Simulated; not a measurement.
Input (CCSD(T)/aug-cc-pV(D+d)Z):
A basis named .json is the Basis Set Exchange file of that set.

Input:
```yaml
crystal:
  periodic: [false, false, false]
  atoms:
    - {symbol: B, position_ang: [-1.16156737, 0.43630842, 0.02571076]}
    - {symbol: Cl, position_ang: [0.46529914, -0.11147966, -0.00413971]}
    - {symbol: H, position_ang: [-2.10224853, -0.28638796, -0.05817867]}
basis:
  gaussian:
    orbitals: aug-cc-pV_D+d_Z.json
total_charge: 1
magnetization: {spin_polarized: false}
correlation: {method: ccsd_t, electrons: outside_noble_gas}
```

Output:

```
Functional definition: HF
integrals: 0.03 GiB planned
613 factors; integrals over basis functions are off by at most 9.1e-4 eV
mean field: 0.11 GiB planned
mean field evaluation 1: about -13179.6587 eV, gradient 2.5e1 eV
mean field evaluation 2: about -13179.6594 eV, gradient 2.5e1 eV
mean field evaluation 4: about -13181.8187 eV, gradient 2.3e0 eV
mean field evaluation 8: about -13181.8471 eV, gradient 6.3e-4 eV
mean field evaluation 16: about -13181.8462 eV, gradient 2.0e-1 eV
mean field -13181.84705568 eV, -484.4239443194 hartree, gradient 1.4e-6 eV, S^2 0.000000; 0 other end points of the search recorded, 0 dependent functions left out
6 core orbitals not correlated
reference -13181.84705568 eV, -484.4239443194 hartree; 5, 5 occupied and 53, 53 virtual orbitals, 613 factors
second order -5.83755053 eV of doubles, -0.00000000 eV of singles
coupled cluster: 0.12 GiB planned
cycle   1  -6.21517417 eV  change   -3.8e-1 eV  update   8.9e-2
cycle   2  -6.42085141 eV  change   -2.1e-1 eV  update   3.0e-2
cycle   3  -6.50228027 eV  change   -8.1e-2 eV  update   2.3e-2
cycle   4  -6.49658253 eV  change    5.7e-3 eV  update   7.3e-3
cycle   5  -6.49474464 eV  change    1.8e-3 eV  update   2.6e-3
cycle   6  -6.49518181 eV  change   -4.4e-4 eV  update   1.0e-3
cycle   7  -6.49532976 eV  change   -1.5e-4 eV  update   4.3e-4
cycle   8  -6.49540594 eV  change   -7.6e-5 eV  update   1.3e-4
cycle   9  -6.49539278 eV  change    1.3e-5 eV  update   5.1e-5
cycle  10  -6.49539156 eV  change    1.2e-6 eV  update   1.7e-5
cycle  11  -6.49539851 eV  change   -7.0e-6 eV  update   5.8e-6
perturbative correction -0.27935024 eV, -0.0102659321 hartree
Total energy: -13188.62180444 eV, -484.6729117441 hartree
```
